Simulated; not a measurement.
Results of a calculation; reference values are marked as such.
Species: Ne IV. Configuration: [He] 2s2 2p3. Level of theory: scalar-relativistic Kohn-Sham, r2SCAN, spin-polarised, spherical densities, finite nucleus; open shells are filled with parallel spins first; meta-GGA in the generalised Kohn-Sham scheme; Fermi nuclear charge, rms radius 3.0055 fm (a radial shooting solver on a logarithmic mesh with Libxc functionals).

Unscreened Slater integrals over Kohn-Sham orbitals (hartree). They are taken over the spin-up orbitals.

F0(2p,2p): 1.2352
F2(2p,2p): 0.57468
F0(2p,2s): 1.1860
G1(2p,2s): 0.71386
F0(2p,1s): 1.7239
G1(2p,1s): 0.22992
F0(2s,2s): 1.1540
F0(2s,1s): 1.6268
G0(2s,1s): 0.13533
F0(1s,1s): 5.9630

Derived for the open shells (J is the average intra-shell exchange parameter used in DFT+U). 2p: J = F2/5 = 0.1149 hartree.

Time and hardware: the run behind this took 0.08 s of wall time on one thread (processor not recorded).
